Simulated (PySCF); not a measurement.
# BAt: energy against distance

Set-up: PySCF, scalar-relativistic core potentials, basis sets B def2-SVP, At def2-SVP with ECP60. Energies in eV from B + At in their ground configurations at the same level. State: ¹Σ⁺ (singlet), closed shell.

| R (Å) | M06 |
| --- | --- |
| 1.925 | -2.538 |
| 2.014 | -3.017 |
| 2.104 | -3.284 |
| 2.171 | -3.382 |
| 2.238 | -3.414 |
| 2.305 | -3.395 |
| 2.395 | -3.310 |
| 2.507 | -3.140 |
| 2.641 | -2.878 |
| 2.820 | -2.487 |

Task: Put a parabola through the three lowest points of the M06 curve and estimate Re, k and ωe (reduced mass 10.46 u; 1 eV/Å² = 0.16022 mdyn/Å; ωe = 1302.8·√(k/μ) cm⁻¹).

Result: Through R = 2.171, 2.238, 2.305 Å the second-order coefficient is 5.68 eV/Å², so Re ≈ 2.247 Å, k ≈ 1.82 mdyn/Å and ωe ≈ 543 cm⁻¹. A polynomial fit of higher order to the unrounded M06 energies gives Re = 2.244 Å, k = 1.76 mdyn/Å, ωe = 534 cm⁻¹; anharmonicity and rounding make the difference.

The higher-order fit for each curve: M06: Re = 2.244 Å, ωe = 534 cm⁻¹, De = 3.41 eV.

These are scalar-relativistic numbers at best; spin–orbit coupling would shift them, the dissociation energy most.
